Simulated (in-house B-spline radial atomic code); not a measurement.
Atomic self-consistent-field run: the technetium ion Tc²⁺. Method: scalar-relativistic (X2C) HSE06, spin-polarised, spherical fractional occupations, Fermi nucleus of rms radius 4.41117 fm. Calculated with a radial B-spline atomic code at the basis-set limit.

Command:
```bash
python run_scf.py task.json out
```
Settings (nuclear radius in fm, mass in u):
```
Z                43
configuration    [Kr] 4d5
hamiltonian      x2c
method           hse06
spin_polarised   True
nucleus          fermi
rms_radius       4.41117
atomic_mass      96.90636
speed_of_light   137.035999084
```

Output (hartree, bohr):
```
 radial grid: 73 intervals, B-splines of order 8, outer radius 38.5185 bohr

 iter        energy (Eh)    residual
    1       -4278.057168    4.46e-01
    2       -4281.273528    2.81e-01
    3       -4284.027393    6.27e-02
    4       -4284.152267    1.37e-02
    5       -4284.157671    8.88e-03
    6       -4284.159221    1.81e-03
    7       -4284.159335    5.99e-04
    8       -4284.159342    5.04e-05
    9       -4284.159342    4.17e-06
   10       -4284.159342    9.57e-08

 total energy                     -4284.15934
 kinetic                            4450.1269
 electron-nucleus                 -10329.8346
 Hartree                            1724.5200
 exact exchange                      -31.1592
 exchange-correlation                -97.8123

 orbital      occ     eigenvalue          <r>       <r^2>       <1/r>       r_max
 1s up      1.000      -769.2735     0.033771  0.00155042     46.2478     0.02168
 1s down    1.000      -769.2745     0.033771  0.00155041     46.2479     0.02168
 2s up      1.000      -110.9783     0.149098   0.0262722     10.3741       0.126
 2s down    1.000      -110.9492     0.149081   0.0262662     10.3756       0.126
 2p up      3.000       -99.3415     0.130174   0.0207197     9.82283      0.1006
 2p down    3.000       -99.3174      0.13015   0.0207121     9.82433      0.1006
 3s up      1.000       -20.1263     0.414474    0.196842     3.54294      0.3721
 3s down    1.000       -20.1128     0.414467    0.196786      3.5418      0.3722
 3p up      3.000       -16.2754     0.415596    0.200977     3.32694      0.3656
 3p down    3.000       -16.2593     0.415543    0.200843     3.32594      0.3657
 3d up      5.000       -10.0403     0.398676    0.190648     3.08313      0.3117
 3d down    5.000       -10.0086     0.398852    0.190699     3.08083      0.3121
 4s up      1.000        -3.4966      1.06499     1.28402     1.28595      0.9542
 4s down    1.000        -3.3392      1.05574     1.26259     1.30139      0.9472
 4p up      3.000        -2.4323      1.17734     1.58474     1.13935       1.029
 4p down    3.000        -2.2457      1.16831     1.56298     1.15225        1.02
 4d up      5.000        -0.9233      1.59646     3.02163     0.82643       1.266
```


One-electron X2C: radii and densities carry no picture-change correction, so inner-shell <1/r> comes out high (for 1s by about 2 % at Z = 33, 5 % at 54, 10 % at 75, 30 % at 118) and <r> low.

The calculation behind this took 0.68 s on one thread (processor not recorded).
